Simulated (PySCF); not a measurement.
Isomers of C2H9NSi2, mass 103.027 u with the commonest isotopes. Method: PBE0-D3(BJ)/def2-SVP geometry optimisation, gas phase in PySCF. One conformer each, none proved a minimum here; rigid rotors.

Problem. Order these by radius of gyration √(Σ m r²/M), smallest first.
A. `[CH2:1]1[CH2:2][SiH2:3][NH:4][SiH2:5]1` with Si5–C1–C2–Si3 -36°, C1–C2–Si3–N4 28°, C2–Si3–N4–Si5 -9°, Si3–N4–Si5–C1 -9°
B. `[CH2:1]=[N:2][SiH2:3][CH2:4][SiH3:5]` with C1–N2–Si3–C4 124°, N2–Si3–C4–Si5 40°
C. `[CH2:1]=[CH:2][SiH2:3][NH:4][SiH3:5]` with C1–C2–Si3–N4 -3°, C2–Si3–N4–Si5 100°

Solution. A (1.610 Å), B (1.909 Å), C (1.934 Å).

Problem. Order these by rotational constant C, smallest first.
A. `[CH2:1]=[N:2][SiH2:3][CH2:4][SiH3:5]` with C1–N2–Si3–C4 124°, N2–Si3–C4–Si5 40°
B. `[CH2:1]=[CH:2][SiH2:3][NH:4][SiH3:5]` with C1–C2–Si3–N4 -3°, C2–Si3–N4–Si5 100°
C. `[CH2:1]1[CH2:2][SiH2:3][NH:4][SiH2:5]1` with Si5–C1–C2–Si3 -36°, C1–C2–Si3–N4 28°, C2–Si3–N4–Si5 -9°, Si3–N4–Si5–C1 -9°

Solution. B (1369 MHz), A (1404 MHz), C (1978 MHz).

Problem. Order these by rotational constant B, largest first.
A. `[CH2:1]=[N:2][SiH2:3][CH2:4][SiH3:5]` with C1–N2–Si3–C4 124°, N2–Si3–C4–Si5 40°
B. `[CH2:1]1[CH2:2][SiH2:3][NH:4][SiH2:5]1` with Si5–C1–C2–Si3 -36°, C1–C2–Si3–N4 28°, C2–Si3–N4–Si5 -9°, Si3–N4–Si5–C1 -9°
C. `[CH2:1]=[CH:2][SiH2:3][NH:4][SiH3:5]` with C1–C2–Si3–N4 -3°, C2–Si3–N4–Si5 100°

Solution. B (2954 MHz), A (1740 MHz), C (1651 MHz).

```json
{"SMILES": "C1C[SiH2]N[SiH2]1", "point group": "C2", "Ia (u·Å²)": "107.17", "Ib (u·Å²)": "171.08", "Ic (u·Å²)": "255.55", "κ": "-0.29", "μa (D)": "0.00", "μb (D)": "0.06", "μc (D)": "0.00"}
{"SMILES": "C=C[SiH2]N[SiH3]", "point group": "C1", "Ia (u·Å²)": "95.08", "Ib (u·Å²)": "306.16", "Ic (u·Å²)": "369.21", "κ": "-0.86", "μa (D)": "0.45", "μb (D)": "0.46", "μc (D)": "0.86"}
{"SMILES": "C=N[SiH2]C[SiH3]", "point group": "C1", "Ia (u·Å²)": "100.77", "Ib (u·Å²)": "290.50", "Ic (u·Å²)": "359.98", "κ": "-0.81", "μa (D)": "1.13", "μb (D)": "0.68", "μc (D)": "1.20"}
```

Timing: 3 timed runs behind this (PBE0-D3(BJ)/def2-SVP geometry optimisation; inputs of 14 atoms) took 32 s to 2.7 min of wall time each, on one thread of Arm Neoverse N1 (where recorded). Some hosts were shared with other jobs, which can slow a run.
